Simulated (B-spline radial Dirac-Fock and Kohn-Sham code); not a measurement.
## Ionisation of each subshell: Hf²⁶⁺

System: the Hf²⁶⁺ ion in the configuration 1s2 2s2 2p6 3s2 3p6 3d10 4s2 4p6 4d10; nuclear rms radius 5.347 fm (A = 180).

The run's input, task.json:

```json
{"items": [{
  "Z": 72,
  "q": 26,
  "cfg": [[1, 0, 2], [2, 0, 2], [2, 1, 6], [3, 0, 2], [3, 1, 6], [3, 2, 10], [4, 0, 2], [4, 1, 6], [4, 2, 10]],
  "A": 180,
  "rrms": 5.347,
  "do": ["binding"]
}]}
```

Run with: `python xray_run.py task.json out`

Level of theory: ΔSCF Dirac-Fock with Breit, self-energy and vacuum polarisation, finite nucleus, configuration average; a radial finite-basis atomic code. Correlation and solid-state effects are left out. Energies are counted from the vacuum level.

All terms are in eV, carry their sign (relaxation lowers the binding energy) and add up to the binding energy; ⟨r⟩ is the mean radius of the orbital in the initial state.

```
subshell  −ε (Koopmans)  relaxation    Gaunt  retardation  self-energy  vacuum polarisation  binding energy  ⟨r⟩ (bohr)
       K        66609.0      -66.58  -230.50        20.89      -134.07                24.68         66223.4       0.019
      L1        12241.4      -31.17   -25.22         1.81       -19.00                 3.28         12171.1       0.080
      L2        11703.5      -35.68   -43.35         4.73         0.04                 0.11         11629.3       0.066
      L3        10510.5      -32.74   -30.13         6.30        -1.31                -0.12         10452.5       0.074
      M1         3521.5      -10.19    -4.64         0.30        -4.35                 0.73          3503.4       0.207
      M2         3284.4      -11.06    -8.10         0.78        -0.06                 0.03          3266.0       0.197
      M3         3022.9       -9.98    -5.41         1.18        -0.32                -0.04          3008.3       0.211
      M4         2627.9      -12.15    -3.41         0.28         0.34                -0.04          2612.9       0.185
      M5         2571.7      -11.72    -2.32         0.30         0.18                -0.04          2558.1       0.190
      N1         1360.7       -1.82    -1.23         0.10        -1.20                 0.20          1356.8       0.443
      N2         1259.0       -1.87    -2.09         0.22        -0.01                 0.01          1255.3       0.444
      N3         1188.0       -1.63    -1.37         0.33        -0.08                -0.01          1185.3       0.468
      N4         1018.0       -1.72    -0.76         0.09         0.09                -0.01          1015.7       0.467
      N5         1003.7       -1.62    -0.48         0.09         0.05                -0.01          1001.7       0.475
```

For the deepest level, K (1s), the Breit terms make up -0.317 % of the binding energy, QED -0.165 % and orbital relaxation -0.101 %.

Spin-orbit splittings: 2p 1176.9 eV, 3p 257.7 eV, 3d 54.75 eV, 4p 70.03 eV, 4d 13.98 eV.

Going to the tabulated ground configuration of the next ion removes an electron from N5 (4d5/2), computed at 1001.7 eV. NIST lists 1002 ± 4 eV as the ionisation energy of this species (theoretical), +0.28 eV from the computed value, within the stated uncertainty.
